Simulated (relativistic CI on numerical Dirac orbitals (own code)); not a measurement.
## Rf LX: computed level list

These numbers are calculated, not measured: Dirac-Coulomb-Breit CI, orbitals from a KLI potential per configuration, model QED, unscaled Slater integrals (own radial code, finite nucleus).

Configuration list (outside the closed core [Ar] 3d10): 4s²4p⁶4d⁹, 4s²4p⁶4d⁸4f, 4s²4p⁵4d¹⁰, 4s²4p⁵4d⁹4f, 4s4p⁶4d¹⁰, 4s4p⁶4d⁹4f, 4s²4p⁶4d⁸5s, 4s²4p⁶4d⁷4f5s, 4s²4p⁶4d⁸5p, 4s²4p⁵4d⁹5s, 4s²4p⁶4d⁸5f, 4s²4p⁶4d⁷5s5p, 4p⁶4d¹⁰4f, 4s²4p⁵4d⁹5d, 4s4p⁶4d⁹5s, 4s²4p⁶4d⁸6p, 4p⁶4d¹⁰5p, 4p⁶4d⁹4f², 4p⁶4d⁸4f³, 4p⁵4d¹⁰4f², 4p⁵4d⁹4f³, 4p⁶4d⁸4f²5s, 4p⁶4d¹⁰5s, 4p⁵4d¹⁰4f5s, 4p⁶4d⁹5s², 4p⁶4d⁸4f5s², 4p⁵4d¹⁰5s², 4p⁵4d⁹4f5s². Double excitations out of closed p, d and f shells are left out; levels of such configurations are missing from the list, as are those of other unlisted configurations, and high levels can miss mixing partners. These lack a partner that the ground configuration has and come out too high: 4s²4p⁶4d⁸5p, 4s²4p⁵4d⁹5s, 4s²4p⁶4d⁸5f, 4s²4p⁵4d⁹5d, 4s²4p⁶4d⁸6p.

The lowest level is 4s²4p⁶4d⁹ ²D5/2, with 100 % of that term; Hund's rules for 4s²4p⁶4d⁹ give ²D with J = 5/2, in agreement.

| No. | Configuration | Term | J | E (eV) | % | Next component (%) | Lifetime (s) |
| --- | --- | --- | --- | --- | --- | --- | --- |
| 1 | 4s²4p⁶4d⁹ | ²D | 5/2 | 0.000 | 100 |  |  |
| 2 | 4s²4p⁶4d⁹ | ²D | 3/2 | 103.897 | 100 |  | 1.06e-07 |
| 3 | 4d⁸(1D)4f | ²F° | 5/2 | 336.542 | 29 | 26 ⁴D° | 5.47e-10 |
| 4 | 4d⁸(3F)4f | ⁴P° | 3/2 | 339.043 | 35 | 20 ⁴D° | 6.56e-11 |
| 5 | 4d⁸(3F)4f | ⁴F° | 7/2 | 340.194 | 38 | 20 ²G° | 2.44e-10 |
| 6 | 4d⁸(3F)4f | ²I° | 13/2 | 343.117 | 45 | 31 ⁴I° |  |
| 7 | 4d⁸(3F)4f | ⁴G° | 9/2 | 345.033 | 33 | 23 ²H° | 3.66e-04 |
| 8 | 4d⁸(1D)4f | ²F° | 5/2 | 345.710 | 38 | 19 ⁴F° | 4.17e-09 |
| 9 | 4d⁸(3F)4f | ⁴H° | 11/2 | 347.259 | 36 | 30 ²H° | 2.79e-03 |
| 10 | 4d⁸(1D)4f | ²G° | 7/2 | 350.870 | 34 | 23 ⁴F° | 1.09e-08 |
| 11 | 4d⁸(1D)4f | ²D° | 3/2 | 351.921 | 48 | 24 ⁴D° | 5.15e-09 |
| 12 | 4d⁸(1D)4f | ²H° | 9/2 | 354.958 | 37 | 26 ²G° | 3.72e-04 |
| 13 | 4d⁸(1D)4f | ²P° | 1/2 | 355.921 | 50 | 46 ⁴D° | 5.86e-08 |
| 14 | 4d⁸(1S)4f | ²F° | 5/2 | 367.071 | 53 | 23 ⁴G° | 1.25e-08 |
| 15 | 4d⁸(3F)4f | ⁴I° | 15/2 | 371.328 | 82 | 18 ²K° | 7.00e-06 |
| 16 | 4d⁸(3F)4f | ²P° | 1/2 | 372.055 | 47 | 31 ²S° | 1.72e-09 |
| 17 | 4d⁸(3F)4f | ²G° | 9/2 | 372.790 | 53 | 32 ⁴F° | 1.80e-06 |
| 18 | 4d⁸(3F)4f | ⁴H° | 13/2 | 375.168 | 68 | 29 ²I° | 6.41e-06 |
| 19 | 4d⁸(3F)4f | ²F° | 7/2 | 378.397 | 50 | 24 ⁴D° | 1.69e-09 |
| 20 | 4d⁸(1D)4f | ²H° | 11/2 | 378.920 | 47 | 46 ⁴G° | 4.53e-06 |
| 21 | 4d⁸(1D)4f | ²P° | 3/2 | 379.538 | 36 | 22 ²D° | 1.61e-11 |
| 22 | 4d⁸(1D)4f | ²G° | 9/2 | 385.364 | 46 | 37 ⁴F° | 3.81e-06 |
| 23 | 4d⁸(1D)4f | ²D° | 5/2 | 388.801 | 48 | 26 ²F° | 5.36e-10 |
| 24 | 4d⁸(3F)4f | ⁴G° | 11/2 | 389.106 | 50 | 41 ²H° | 3.57e-06 |
| 25 | 4d⁸(3P)4f | ²D° | 3/2 | 392.445 | 38 | 35 ²P° | 9.89e-12 |
| 26 | 4d⁸(1S)4f | ²F° | 7/2 | 400.480 | 53 | 21 ⁴D° | 9.23e-09 |
| 27 | 4d⁸(1D)4f | ²F° | 7/2 | 400.979 | 24 | 23 ²G° | 8.96e-13 |
| 28 | 4d⁸(1G)4f | ²F° | 5/2 | 401.137 | 26 | 21 ²D° | 8.73e-13 |
| 29 | 4s²4p⁵4d¹⁰ | ²P° | 3/2 | 412.973 | 56 | 12 4s²4p⁶4d⁸4f ²P° | 1.32e-12 |
| 30 | 4d⁸(3P)4f | ⁴F° | 3/2 | 437.034 | 75 | 13 ²D° | 2.99e-10 |
| 31 | 4d⁸(3F)4f | ⁴D° | 1/2 | 441.655 | 43 | 33 ⁴P° | 1.93e-10 |
| 32 | 4d⁸(3F)4f | ⁴G° | 5/2 | 442.368 | 36 | 35 ⁴F° | 8.75e-11 |
| 33 | 4d⁸(3F)4f | ⁴I° | 11/2 | 444.663 | 61 | 25 ²I° | 8.31e-08 |
| 34 | 4d⁸(3F)4f | ⁴D° | 3/2 | 445.753 | 32 | 28 ²P° | 7.61e-11 |
| 35 | 4d⁸(3F)4f | ⁴H° | 9/2 | 445.881 | 48 | 30 ²G° | 8.37e-08 |
| 36 | 4d⁸(3F)4f | ⁴H° | 7/2 | 446.688 | 36 | 27 ⁴G° | 8.69e-11 |
| 37 | 4d⁸(1G)4f | ²K° | 13/2 | 448.407 | 77 | 15 ²I° | 3.27e-07 |
| 38 | 4d⁸(3P)4f | ²G° | 9/2 | 451.194 | 31 | 26 ²H° | 1.56e-07 |
| 39 | 4d⁸(1G)4f | ²D° | 5/2 | 452.503 | 32 | 30 ²F° | 3.22e-09 |
| 40 | 4d⁸(3P)4f | ⁴D° | 1/2 | 455.086 | 59 | 22 ²P° | 3.64e-09 |
| 41 | 4d⁸(1G)4f | ²F° | 7/2 | 455.455 | 43 | 29 ²G° | 4.06e-11 |
| 42 | 4d⁸(3P)4f | ⁴D° | 3/2 | 460.314 | 50 | 23 ²D° | 7.01e-11 |
| 43 | 4d⁸(3P)4f | ⁴G° | 5/2 | 461.973 | 35 | 27 ²D° | 4.59e-11 |
| 44 | 4d⁸(1G)4f | ²I° | 11/2 | 462.493 | 69 | 22 ²H° | 2.69e-07 |
| 45 | 4d⁸(3P)4f | ⁴G° | 7/2 | 463.153 | 47 | 30 ²G° | 6.60e-11 |

Energies count from the lowest computed level; ° marks odd parity; lifetimes are radiative, by E1, M1, E2, M2, E3 decay to levels of this space only; some are left blank where a channel outside the calculation adds to the decay or the decay crosses a small, uncertain gap. Percentages are summed over parent terms; the parents shown are those of the largest component, closed shells are left out there.

The mean weight of the leading LS term, summed over parents, in these 45 levels is 48 %, and that of the leading jj configuration (from the same eigenvectors) 96 %, so jj coupling describes them better and the LS labels are nominal.

At this charge energies of transitions that change n are usually good to better than 1 %, and those within a shell (Δn = 0) to a few per cent.

LS names give the leading component of a level, which can be under half, so a name can repeat, a term be missing and a line seem to break the LS rules.

Run time: the run behind this took 5.8 s of wall time on one thread of Intel Xeon 6975P-C (Granite Rapids). The host was shared with other jobs, which can slow a run.
